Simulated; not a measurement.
Gas-phase electronic energies from the program, PBE0-D4/def2-TZVP geometries. CCSD(T)/CBS is the MP2 limit (def2-TZVPP, def2-QZVPP) plus CCSD(T) − MP2 in def2-TZVPP, frozen cores. Functionals use def2-TZVPP. B3LYP here is the variant with VWN-RPA as its local correlation; programs differ in this. Elements past krypton have def2 core potentials. For Br, Sn outer-core shells are correlated without core-valence functions, which leaves a few kJ/mol of doubt a bond. Scalar relativity is left out up to krypton.

`[CH3][Sn][Cl]` + `Brc1ccc[nH]1` → `[CH3][Sn][Br]` + `Clc1ccc[nH]1`  (formal exchange of groups at the Sn–Cl bond)

```csv
level,ΔE (kJ/mol),difference from CCSD(T)/CBS
PBE-D4,-11.8,-2.4
BLYP-D4,-8.8,0.6
B3LYP-D4,-10.6,-1.2
r2SCAN0-D4,-13.5,-4.1
CAM-B3LYP-D4,-10.3,-0.9
ωB97X-V,-9.9,-0.5
ωB97M-V,-10.2,-0.8
B2PLYP,-9.1,0.3
CCSD(T)/def2-TZVPP,-6.0,3.4
HF/def2-QZVPP,-13.9,-4.5
CCSD(T)/CBS,-9.4,0
```

Largest T1 diagnostic among the species: 0.013.

Leaving LDA and LC-ωPBE aside and taking each functional with its dispersion term where it has one, the values, not all of them listed here, spread over 7.0 kJ/mol, from r2SCAN0-D4 to B97M-V. At CCSD(T), def2-SVP lies −8.0 kJ/mol from the extrapolated value and def2-TZVPP +3.4 kJ/mol.

CCSD(T)/CBS has its own doubt, a few kJ/mol and more with outer-core shells, so smaller differences from it don't rank the levels.

Wall-clock times of runs on species here (6 to 10 atoms): BLYP-D4/def2-TZVPP single point (4 runs), 0.95 to 3 s each; r2SCAN0-D4/def2-TZVPP single point (4 runs), 2.3 to 6 s each; B97M-V/def2-TZVPP single point (4 runs), 3.8 to 10 s each; PBE0-D4/def2-TZVP vibrational analysis (4 runs), 33 s to 2.9 min each. They ran on 2 to 4 threads of Arm Neoverse V2 (where recorded). Some hosts were shared, and the program was a development build.
